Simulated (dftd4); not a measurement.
Al2Br4F2, singlet, at a GFN2-xTB geometry (such geometries of metal compounds can be far from the true shape); D4 for r2scan (dftd4).

Here is a job for dftd4.
```
$ dftd4 mol.xyz --func r2scan --charge 0 --json dftd4.json --noedisp --grad

# file mol.xyz
8

Al     1.44833137    -0.00456803     0.00615015
Al    -1.44833137     0.00456803    -0.00615015
F      0.00360269     1.15540306     0.00976137
Br     2.33693806    -0.02457620     2.04644962
Br     2.35434180     0.00977992    -2.02652870
F     -0.00360269    -1.15540306    -0.00976137
Br    -2.35434180    -0.00977992     2.02652870
Br    -2.33693806     0.02457620    -2.04644962
```

What the program printed (banner, timings and long lists left out):

```
                    ____  _____ _____     ____  _  _
      -------------|  _ \|  ___|_   _|---|  _ \| || |------------
     |             | | | | |_    | | ___ | | | | || |_           |
     |             | |_| |  _|   | ||___|| |_| |__   _|          |
     |             |____/|_|     |_|     |____/   |_|            |
     |             ===================================           |
     |            E. Caldeweyher, S. Ehlert & S. Grimme          |
     |          Mulliken Center for Theoretical Chemistry        |
     |                    University of Bonn                     |
      -----------------------------------------------------------

Rational (Becke-Johnson) damping: r2scan-D4-ATM
---------------------
  s6         1.0000
  s8         0.6019
  s9         1.0000
  a1         0.5156
  a2         5.7734
 alp        16.0000
--------------------

Dispersion energy:      -3.6727628042825E-03 Eh

Gradient norm:           2.6151635477885E-04 Eh/a0
--------------------------------------------------
     #    Z           dE/dx      dE/dy      dE/dz
--------------------------------------------------
     1   13 Al    4.845E-05 -1.528E-07  2.057E-07
     2   13 Al   -4.845E-05  1.528E-07 -2.057E-07
     3    9 F     7.227E-08  2.318E-05  1.958E-07
     4   35 Br    1.004E-04 -9.442E-07  7.472E-05
     5   35 Br    1.010E-04  3.092E-07 -7.387E-05
     6    9 F    -7.227E-08 -2.318E-05 -1.958E-07
     7   35 Br   -1.010E-04 -3.092E-07  7.387E-05
     8   35 Br   -1.004E-04  9.442E-07 -7.472E-05
--------------------------------------------------

Virial:
--------------------------------------------------
      component           x          y          z
--------------------------------------------------
          x       2.050E-03 -6.109E-06  3.822E-06
          y      -6.109E-06  1.013E-04 -8.819E-06
          z       3.822E-06 -8.819E-06  1.144E-03
--------------------------------------------------

[Info] Dispersion results written to 'dftd4.txt'
[Info] JSON dump of results written to 'dftd4.json'
```
